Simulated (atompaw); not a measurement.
Which change was made? (Am, PAW (atompaw))

- Element: americium (Am)
- Generator: atompaw 4.2.0.5
- Type: PAW
- Functional: PBEsol
- Relativity: scalar-relativistic
- Frozen core: [Xe] 4f14 5d10 5f7
- Valence charge: 10
- Reference configuration: 6s2 6p6 6d0 7s0.5 7p0 (charge +1.5)
- Partial waves: 6s (bound); 7s (bound); 6p (bound); 7p (bound, empty); 6d (bound, empty); 6d channel at -0.35 Ry; 6f channel at 0.05 Ry; 6f channel at 0.85 Ry
- Local potential: bessel scheme, radius 2.60 bohr
- Core correction: smooth core density matched at 1.65 bohr
- Augmentation charge: besselshape compensation charge, radius 2.40 bohr; PAW radius 3.00 bohr; waves and projectors: bloechl

Cutoffs, loose and tight: the cutoffs (Ry, on a coarse ladder) from which the occupation-weighted sum of valence levels, in a spherical-Bessel basis at the reference potential, stays within 10 and 1 mRy of its value at 400 Ry. They see the waves, projectors and local potential, not the compensation charge or the core.

The base gives: outcome: generated; cutoff, loose: 15 Ry; cutoff, tight: 21 Ry; bound ghosts: f.

(1) After one change the result is: outcome: generated; cutoff, loose: 18 Ry; cutoff, tight: 35 Ry; bound ghosts: f. Which change was it?
A. local potential vpsmatchnc scheme with l = 4 at 0 Ry, radius 2.60 bohr
B. all radii scaled by about 0.74 (s 1.92, p 1.56, d 2.22, f 2.22 bohr); local potential bessel scheme, radius 1.92 bohr; augmentation besselshape compensation charge, radius 1.78 bohr; PAW radius 2.22 bohr; waves and projectors: bloechl; core correction smooth core density matched at 1.22 bohr
C. waves 6s (bound): rc 2.60 bohr; 7s (bound): rc 3.00 bohr; 6p (bound): rc 2.10 bohr; 7p (bound): rc 3.00 bohr; 6d (bound): rc 3.00 bohr; 6d channel at -0.35 Ry: rc 3.00 bohr; 6f channel at 0.05 Ry: rc 3.00 bohr; 6f channel at 0.85 Ry: rc 3.00 bohr; augmentation besselshape compensation charge, radius 2.40 bohr; PAW radius 3.00 bohr; waves and projectors: custom polynom2 7 10 vanderbiltortho
D. functional LDA (PW92); removed wave 6f channel at 0.85 Ry

Answers

(1) C. The others give: all radii scaled by about 0.74 (s 1.92, p 1.56, d 2.22, f 2.22 bohr); local potential bessel scheme, radius 1.92 bohr; augmentation besselshape compensation charge, radius 1.78 bohr; PAW radius 2.22 bohr; waves and projectors: bloechl; core correction smooth core density matched at 1.22 bohr → outcome: failed: atompaw: terminating projector 1000 | local potential vpsmatchnc scheme with l = 4 at 0 Ry, radius 2.60 bohr → outcome: generated, no UPF (negative core plus compensation charge); cutoff, loose: 55 Ry; cutoff, tight: 70 Ry; bound ghosts: s, f | functional LDA (PW92); removed wave 6f channel at 0.85 Ry → outcome: generated; cutoff, loose: 15 Ry; cutoff, tight: 21 Ry; bound ghosts: none.

Time and hardware: 5 timed runs behind this (1 unconverged or failed) lasted 12 to 14 s of wall time each (median 13 s), on one thread (processor not recorded).
